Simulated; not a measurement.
Basis-set extrapolation for `FC1(Cl)[SiH2]B1[SiH3]` (PBE0-D4/def2-TZVP geometry, frozen core). Multiplicity 1, RHF reference.

```csv
,def2-TZVPP,def2-QZVPP
HF,-1202.250409,-1202.287585
MP2 correlation,-0.947550,-1.025855
CCSD(T) correlation,-1.050875,not run
```

Energies in hartree. Use E(X) = E(∞) + A·exp(−7.88·√X) for Hartree–Fock and E(X) = E(∞) + B·X^(−2.97) for correlation, with X = 3 and 4, and add CCSD(T) minus MP2 of the smaller set to the MP2 limit.

Problem. What is the CCSD(T) energy at the basis-set limit?

Solution. HF limit: -1202.287585 + (-0.037176) × 0.13774 = -1202.29271. MP2 limit: -1.025855 + (-0.078305) × 0.74074 = -1.08386. Higher-order term: -1.050875 − (-0.947550) = -0.10333. Total: -1203.47990 hartree, 112.1 kcal/mol below CCSD(T)/def2-TZVPP.

Wall-clock times of runs on this molecule (11 atoms): PBE0-D4/def2-TZVPP single point, 4.5 s; CCSD(T)/def2-TZVPP single point, 3.7 min. They ran on 4 threads of virtual AMD Turin. The hosts were shared with other jobs. The program was a development build.
